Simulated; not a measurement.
Program: an electronic-structure code.

The input (input.yaml):

```yaml
crystal:
  periodic: [false, false, false]
  atoms:
    - { symbol: C, position_ang: [-1.315273, -0.634619, -0.23519] }
    - { symbol: Si, position_ang: [-1.386828, 0.460191, -1.538132] }
    - { symbol: Al, position_ang: [0.472617, -0.144774, 0.512222] }
    - { symbol: O, position_ang: [1.585485, 1.074844, -0.074748] }
    - { symbol: H, position_ang: [-1.726872, -1.443128, 0.391043] }
    - { symbol: H, position_ang: [0.986783, -0.934825, 1.798744] }
    - { symbol: H, position_ang: [1.384079, 1.62231, -0.85393] }
magnetization:
  spin_polarized: true
  initial_magnetization: 1
basis:
  gaussian: { orbitals: cc-pVDZ }
hamiltonian:
  xc: pbe
neb:
  order_check: false
  images: 5
  f_tol: 0.03
  max_iterations: 8
  max_displacement: 0.02
  optimiser: fire
  final_atoms:
    - { symbol: C, position_ang: [-2.17921838, -0.52420946, -1.12469716] }
    - { symbol: Si, position_ang: [-1.22319148, -0.81094654, 0.23705232] }
    - { symbol: Al, position_ang: [1.72009703, 0.61297591, 0.54226561] }
    - { symbol: O, position_ang: [0.28465447, -0.38333489, 0.81015011] }
    - { symbol: H, position_ang: [-3.1916423, -0.89516921, -1.36990769] }
    - { symbol: H, position_ang: [2.85259785, 0.44618989, 1.65111878] }
    - { symbol: H, position_ang: [1.73669382, 1.55449331, -0.74597297] }
  initial_path:
    images:
      - { positions_ang: [[-1.315273, -0.634619, -0.23519], [-1.386828, 0.460191, -1.538132], [0.472617, -0.144774, 0.512222], [1.585485, 1.074844, -0.074748], [-1.726872, -1.443128, 0.391043], [0.986783, -0.934825, 1.798744], [1.384079, 1.62231, -0.85393]] }
      - { positions_ang: [[-1.65613019, -0.76717519, -0.33306849], [-1.19374519, 0.17914044, -1.07370423], [0.75624058, -0.0251797, 0.59165142], [1.76890481, 1.20474854, -0.03521356], [-2.16582055, -1.22793882, -0.17517922], [1.36893019, -0.75202532, 1.84849025], [1.12161135, 1.38842905, -0.82296717]] }
      - { positions_ang: [[-1.99698738, -0.89973137, -0.43094699], [-1.00066237, -0.10191012, -0.60927645], [1.03986416, 0.0944146, 0.67108084], [1.95232462, 1.33465308, 0.00432089], [-2.6047691, -1.01274965, -0.74140144], [1.75107737, -0.56922564, 1.8982365], [0.85914371, 1.15454809, -0.79200434]] }
      - { positions_ang: [[-2.33784457, -1.03228756, -0.52882548], [-0.80757956, -0.38296068, -0.14484868], [1.32348774, 0.21400891, 0.75051026], [2.13574443, 1.46455762, 0.04385533], [-3.04371766, -0.79756047, -1.30762366], [2.13322456, -0.38642595, 1.94798274], [0.59667606, 0.92066714, -0.76104151]] }
      - { positions_ang: [[-2.28496917, -0.86292819, -0.72744938], [-0.94611687, -0.52562264, -0.01754834], [1.45569084, 0.34699791, 0.68109537], [1.51871444, 0.84859345, 0.29928693], [-3.09302587, -0.83009672, -1.32838501], [2.37301565, -0.10888734, 1.84902809], [0.97668198, 1.13194253, -0.75601867]] }
      - { positions_ang: [[-2.23209378, -0.69356883, -0.92607327], [-1.08465418, -0.66828459, 0.10975199], [1.58789393, 0.47998691, 0.61168049], [0.90168446, 0.23262928, 0.55471852], [-3.14233409, -0.86263297, -1.34914635], [2.61280675, 0.16865128, 1.75007343], [1.3566879, 1.34321792, -0.75099582]] }
      - { positions_ang: [[-2.17921838, -0.52420946, -1.12469716], [-1.22319148, -0.81094654, 0.23705232], [1.72009703, 0.61297591, 0.54226561], [0.28465447, -0.38333489, 0.81015011], [-3.1916423, -0.89516921, -1.36990769], [2.85259785, 0.44618989, 1.65111878], [1.73669382, 1.55449331, -0.74597297]] }
```

Run as:

```bash
$ dft run input.yaml --threads 1 --pin off --max-ram 2048MiB --backend cpu --events-out ev --progress --plain --runs-dir out
```

Q: What does the program answer?

A: The input was rejected before any iteration.

```
Error: a molecule whose nuclei and cores have a total charge of 44 cannot have a net charge of 0 together with 1 unpaired electrons
```

Time and hardware: the PBE/cc-pVDZ path search behind this (7 atoms in its input) lasted 0.03 s of wall time on one thread of Intel Xeon 6975P-C (Granite Rapids). The host was shared with other jobs. The program was a development build.
